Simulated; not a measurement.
The numbers below are computed, except where a source is named.
Numerical settings for the uranium ion U+, [Rn] 5f3 7s2. Level of theory: Dirac Kohn-Sham, PBE, spin-unpolarised, spherical densities, finite nucleus; open shells fill j = l - 1/2 first; Fermi nuclear charge, rms radius 5.8571 fm (a radial shooting solver on a logarithmic mesh with Libxc functionals). The defaults (mesh step 0.008 in ln r, mesh end at 40 bohr or more with all orbitals vanishing there, Anderson mixing 0.5 over 9 steps, residual threshold near 1e-9 with the energy settled to 1e-9 hartree or 1e-11 of itself, here a cap of 100 iterations) give E = -28064.711 hartree and 7s1/2 at -9.883 eV in 16 iterations. Run on one thread of a shared host, so times are rough (Arm Neoverse V2): 0.2 s of CPU time, 0.2 s wall, 16 iterations on 2398 mesh points. One setting is changed at a time: mesh step in ln r 0.05; mesh step in ln r 0.12; mesh step in ln r 0.08; residual threshold 0.1; residual threshold 1e-05; mixing 1.5; linear mixing, mixing 0.8; linear mixing, mixing 0.2; mixing history 3; iteration cap 8. Which runs fail to converge, and which converge to a wrong energy?

Answer. Not converged within the cap: mesh step in ln r 0.12; mesh step in ln r 0.08; iteration cap 8. No run marked as converged misses the energy by more than 1 mhartree.
